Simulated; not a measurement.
Values are calculated unless marked as measured or tabulated.
Question: The mean radii <r> (bohr) of the occupied orbitals of an atom or ion are listed with their occupations. Code: a radial shooting solver on a logarithmic mesh with Libxc functionals. Model: scalar-relativistic Kohn-Sham, PBE, spin-polarised, spherical densities, finite nucleus; Fermi nuclear charge, rms radius of each element as measured or else 0.836 A^(1/3) + 0.57 fm.

| orbital | occ. | <r> |
|---|---|---|
| 1s down | 1 | 0.01457 |
| 1s up | 1 | 0.01457 |
| 2s down | 1 | 0.06121 |
| 2s up | 1 | 0.06121 |
| 2p down | 3 | 0.05640 |
| 2p up | 3 | 0.05640 |
| 3s up | 1 | 0.1579 |
| 3s down | 1 | 0.1579 |
| 3p up | 3 | 0.1611 |
| 3p down | 3 | 0.1611 |
| 3d up | 5 | 0.1463 |
| 3d down | 5 | 0.1463 |
| 4s up | 1 | 0.3439 |
| 4s down | 1 | 0.3439 |
| 4p up | 3 | 0.3687 |
| 4p down | 3 | 0.3687 |
| 4d up | 5 | 0.3842 |
| 4d down | 5 | 0.3842 |
| 4f up | 7 | 0.3877 |
| 4f down | 7 | 0.3877 |
| 5s up | 1 | 0.7318 |
| 5s down | 1 | 0.7318 |
| 5p up | 3 | 0.8255 |
| 5p down | 3 | 0.8255 |
| 5d up | 5 | 0.9956 |
| 5d down | 5 | 0.9955 |
| 6s up | 1 | 1.671 |
| 6s down | 1 | 1.672 |
| 6p up | 3 | 2.065 |
| 6p down | 3 | 2.066 |
| 6f up | 1 | 9.474 |

Name the element and its charge. Open shells, if any, are filled with parallel spins first.

Answer: Z = 88, radium, charge +1: Ra+ in [Rn] 6f1. The 1s radius gives Z: for a bare nucleus <r> = (2 gamma + 1)/(2Z) with gamma = sqrt(1 - (Z/c)^2), 0.01439 bohr for Z = 88, and screening makes it slightly larger (0.01457 here). The occupations add up to 87, and the charge is Z minus that.

The run behind this took 0.46 s of wall time on one thread (processor not recorded).
